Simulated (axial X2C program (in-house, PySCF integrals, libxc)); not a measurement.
## Cf⁺: configurations by level of theory

Computed with an axial X2C code built on PySCF integrals, basis dyall-cv3z (cores contracted in-house), spin-free (one-electron X2C) and two-component (2c, atomic mean-field Coulomb and Gaunt terms). Energies in eV from the lowest row of each column (rows without correlated energies are left out; n/a marks j-coupled starts, which PBE0 does not hold); electrons by l are Mulliken totals of the Hartree–Fock solution, and PBE0 can relax to another configuration under the same block occupation. Coupled cluster uses truncated natural virtuals with an MP2 remainder. Frozen shells in the correlated columns: 5 s, 4 p, 3 d, 1 f.

The low spin-free determinants:

| electrons by l | M_S, M_L | HF | MP2 | CCSD(T) | PBE0 |
| --- | --- | --- | --- | --- | --- |
| s13 p30 d30 f24 | 5/2, 5 | 0.00 | 0.00 | 0.00 | 0.05 |
| s13 p30 d30 f24 | 5/2, 6 | 0.05 | 0.03 | 0.04 | 0.27 |
| s13 p30 d30 f24 | 3/2, 5 | 0.13 | 0.18 | 0.17 | 0.28 |
| s13 p30 d30 f24 | 3/2, 6 | 0.19 | 0.21 | 0.22 | 0.50 |
| s13 p30 d30 f24 | 5/2, 3 | 0.36 | 0.27 | 0.23 | 0.00 |
| s13 p30 d30 f24 | 3/2, 3 | 0.50 | 0.45 | 0.41 | 0.23 |
| s13 p30 d30 f24 | 5/2, 0 | 0.90 | 0.66 | 0.56 | 0.21 |
| s13 p30 d30 f24 | 5/2, 1 | 1.01 | 0.73 | 0.67 | 0.30 |

And the two-component ones:

```tsv
electrons by l	2M_J	HF	MP2	CCSD(T)	PBE0
s13 p30 d30 f24	17	0.00	0.00	0.00	0.05
s13 p30 d30 f24	15	0.04	0.06	0.03	0.00
s13 p30 d30 f24	15	0.13	0.18	0.16	0.27
s13 p30 d30 f24	13	0.16	0.23	0.18	0.22
s13 p30 d30 f24	11	0.60	0.50	0.42	0.26
s14 p30 d30 f23	15	0.07	1.96	1.32	n/a
```

Tabulated ground level (NIST Atomic Spectra Database): J = 17/2; in such heavy atoms levels mix terms and configurations.

Spin-free rows of one term, and 2c rows of one J level, should be degenerate; broken spherical symmetry, the missing current term of PBE0 and determinants that mix terms or J levels spread them. The search is wide but not exhaustive and can miss a configuration; gaps between s and d configurations can be off by some tenths of an eV with this basis and core.

The run took 9.3 min on 1 thread of Arm Neoverse V1, with other jobs on the host.
